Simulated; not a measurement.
The numbers below are computed, except where a source is named.
Hs2+, 106 electrons, occupied as [Rn] 5f14 6d5 7s1.

Code: a radial shooting solver on a logarithmic mesh with Libxc functionals. Model: scalar-relativistic Kohn-Sham, PBEsol, spin-polarised, spherical densities, finite nucleus; open shells are filled with parallel spins first (spin-orbit coupling, left out, can overturn this in heavy ions); Fermi nuclear charge, rms radius 5.97 fm (estimated from 0.836 A^(1/3) + 0.57 fm).

Energy parts (hartree):
| part | energy |
|---|---|
| total | -42514.7733 |
| kinetic | 54593.3099 |
| electron-nucleus | -111742.1902 |
| Hartree | 15260.7073 |
| exchange-correlation | -626.6004 |

Orbitals (lengths in bohr, moments of r in powers of bohr; <r^-3> diverges for s and p1/2; r(90%) holds 90 % of the orbital's charge):
| orbital | occ. | eigenvalue (hartree) | <r^-3> | <r^4> | r(90%) | <r> |
|---|---|---|---|---|---|---|
| 1s up | 1 | -6397.693 | - | 7.850e-08 | 0.0199 | 0.01051 |
| 1s down | 1 | -6397.692 | - | 7.850e-08 | 0.0199 | 0.01051 |
| 2s up | 1 | -1279.815 | - | 9.801e-06 | 0.0696 | 0.04410 |
| 2s down | 1 | -1279.809 | - | 9.801e-06 | 0.0696 | 0.04410 |
| 2p up | 3 | -986.4956 | 97400 | 0.00001108 | 0.0717 | 0.04359 |
| 2p down | 3 | -986.4905 | 97400 | 0.00001108 | 0.0717 | 0.04359 |
| 3s up | 1 | -339.7816 | - | 0.0003469 | 0.169 | 0.1147 |
| 3s down | 1 | -339.7793 | - | 0.0003469 | 0.169 | 0.1147 |
| 3p up | 3 | -261.0623 | 25220 | 0.0004875 | 0.185 | 0.1232 |
| 3p down | 3 | -261.0600 | 25220 | 0.0004875 | 0.185 | 0.1232 |
| 3d up | 5 | -209.3996 | 2337 | 0.0003891 | 0.175 | 0.1133 |
| 3d down | 5 | -209.3957 | 2337 | 0.0003891 | 0.175 | 0.1133 |
| 4s up | 1 | -95.30369 | - | 0.006537 | 0.350 | 0.2450 |
| 4s down | 1 | -95.29899 | - | 0.006537 | 0.350 | 0.2450 |
| 4p up | 3 | -69.78550 | 7197 | 0.01020 | 0.392 | 0.2720 |
| 4p down | 3 | -69.78106 | 7197 | 0.01020 | 0.392 | 0.2720 |
| 4d up | 5 | -50.11048 | 625.4 | 0.01242 | 0.413 | 0.2809 |
| 4d down | 5 | -50.10528 | 625.4 | 0.01241 | 0.413 | 0.2808 |
| 4f up | 7 | -31.27636 | 146.4 | 0.01163 | 0.408 | 0.2679 |
| 4f down | 7 | -31.27145 | 146.4 | 0.01163 | 0.408 | 0.2679 |
| 5s up | 1 | -24.14930 | - | 0.09791 | 0.685 | 0.4873 |
| 5s down | 1 | -24.13858 | - | 0.09793 | 0.685 | 0.4874 |
| 5p up | 3 | -15.74810 | 1994 | 0.1748 | 0.793 | 0.5601 |
| 5p down | 3 | -15.73848 | 1993 | 0.1748 | 0.793 | 0.5601 |
| 5d up | 5 | -8.72377 | 150.1 | 0.3127 | 0.920 | 0.6370 |
| 5d down | 5 | -8.71366 | 150.2 | 0.3112 | 0.919 | 0.6367 |
| 5f up | 7 | -2.29163 | 23.28 | 1.029 | 1.23 | 0.8039 |
| 5f down | 7 | -2.26775 | 23.56 | 0.9723 | 1.22 | 0.7971 |
| 6s up | 1 | -4.57290 | - | 1.961 | 1.45 | 1.027 |
| 6s down | 1 | -4.52446 | - | 1.896 | 1.44 | 1.020 |
| 6p up | 3 | -2.47312 | 351.2 | 5.158 | 1.85 | 1.294 |
| 6p down | 3 | -2.37856 | 366.0 | 4.886 | 1.83 | 1.277 |
| 6d up | 5 | -0.89707 | 14.30 | 26.37 | 2.80 | 1.879 |
| 6d down | 0 | -0.75478 | 14.94 | 27.50 | 2.82 | 1.877 |
| 7s up | 1 | -0.92115 | - | 64.58 | 3.49 | 2.453 |
| 7s down | 0 | -0.77940 | - | 72.26 | 3.59 | 2.509 |

The highest occupied level is 6d up at -24.410 eV. Summed over all electrons, <r^2> = 61.13 bohr^2, which gives a Langevin (diamagnetic) susceptibility term of -48.4 x 10^-6 cm^3/mol. For comparison, the ionisation energy in NIST's Atomic Spectra Database is 29.3 eV (semi-empirical). In exact Kohn-Sham theory the highest level is minus the ionisation energy, but local and semilocal functionals leave it too shallow, through self-interaction and a potential that decays too fast; potentials with the right tail come closer.

Cost: the run behind this needed 0.37 s on one thread (processor not recorded).
